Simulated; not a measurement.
Values are calculated unless marked as measured or tabulated.
All-electron atom: Pu59+ in [Ar] 3d10 4s2 4p5 (the NIST ground configuration).

Code: a radial shooting solver on a logarithmic mesh with Libxc functionals. Model: scalar-relativistic Kohn-Sham, r2SCAN, spin-polarised, spherical densities, finite nucleus; open shells are filled with parallel spins first (spin-orbit coupling, left out, can overturn this in heavy ions); meta-GGA in the generalised Kohn-Sham scheme; Fermi nuclear charge, rms radius 5.8948 fm.

Energy parts (hartree):
part                       energy
total                 -26719.0122
kinetic                32164.1717
electron-nucleus      -63116.0997
Hartree                 4584.4752
exchange-correlation    -351.5594

Orbitals (lengths in bohr, moments of r in powers of bohr; <r^-3> diverges for s and p1/2; r(90%) holds 90 % of the orbital's charge):
[
 {"orbital": "1s up", "occ.": "1", "eigenvalue (hartree)": "-4622.047", "r(90%)": "0.0245", "<r^-3>": "-"},
 {"orbital": "1s down", "occ.": "1", "eigenvalue (hartree)": "-4621.959", "r(90%)": "0.0245", "<r^-3>": "-"},
 {"orbital": "2s up", "occ.": "1", "eigenvalue (hartree)": "-975.0187", "r(90%)": "0.0866", "<r^-3>": "-"},
 {"orbital": "2s down", "occ.": "1", "eigenvalue (hartree)": "-974.9975", "r(90%)": "0.0866", "<r^-3>": "-"},
 {"orbital": "2p up", "occ.": "3", "eigenvalue (hartree)": "-826.5210", "r(90%)": "0.0849", "<r^-3>": "52250"},
 {"orbital": "2p down", "occ.": "3", "eigenvalue (hartree)": "-826.4682", "r(90%)": "0.0849", "<r^-3>": "52240"},
 {"orbital": "3s up", "occ.": "1", "eigenvalue (hartree)": "-337.2069", "r(90%)": "0.207", "<r^-3>": "-"},
 {"orbital": "3s down", "occ.": "1", "eigenvalue (hartree)": "-337.1599", "r(90%)": "0.207", "<r^-3>": "-"},
 {"orbital": "3p up", "occ.": "3", "eigenvalue (hartree)": "-295.5946", "r(90%)": "0.216", "<r^-3>": "13320"},
 {"orbital": "3p down", "occ.": "3", "eigenvalue (hartree)": "-295.5371", "r(90%)": "0.216", "<r^-3>": "13310"},
 {"orbital": "3d up", "occ.": "5", "eigenvalue (hartree)": "-261.8614", "r(90%)": "0.202", "<r^-3>": "1455"},
 {"orbital": "3d down", "occ.": "5", "eigenvalue (hartree)": "-261.8016", "r(90%)": "0.202", "<r^-3>": "1455"},
 {"orbital": "4s up", "occ.": "1", "eigenvalue (hartree)": "-161.7770", "r(90%)": "0.398", "<r^-3>": "-"},
 {"orbital": "4s down", "occ.": "1", "eigenvalue (hartree)": "-161.5081", "r(90%)": "0.398", "<r^-3>": "-"},
 {"orbital": "4p up", "occ.": "3", "eigenvalue (hartree)": "-146.2915", "r(90%)": "0.419", "<r^-3>": "4617"},
 {"orbital": "4p down", "occ.": "2", "eigenvalue (hartree)": "-146.0263", "r(90%)": "0.419", "<r^-3>": "4616"}
]

The highest occupied level is 4p down at -3973.6 eV. Spin moment in Bohr magnetons: 1. Summed over all electrons, <r^2> = 1.088 bohr^2, which gives a Langevin (diamagnetic) susceptibility term of -0.862 x 10^-6 cm^3/mol. The density falls to 0.001 e/bohr^3 at r = 0.77 bohr. The electron density at the nucleus is 8.03e+06 e/bohr^3 (large components only). For comparison, the ionisation energy in NIST's Atomic Spectra Database is 3911 eV (theoretical). In exact Kohn-Sham theory the highest level is minus the ionisation energy; the functional's error, spin-orbit coupling or QED terms that a run lacks, the filling of open shells and the uncertainty of a tabulated value can all part the two. The spin density at the nucleus is 5.77 e/bohr^3 (1s -84.24, 2s 42.16, 3s 56.54, 4s -8.68).

Run time: the run behind this took 0.17 s of wall time on one thread (processor not recorded).
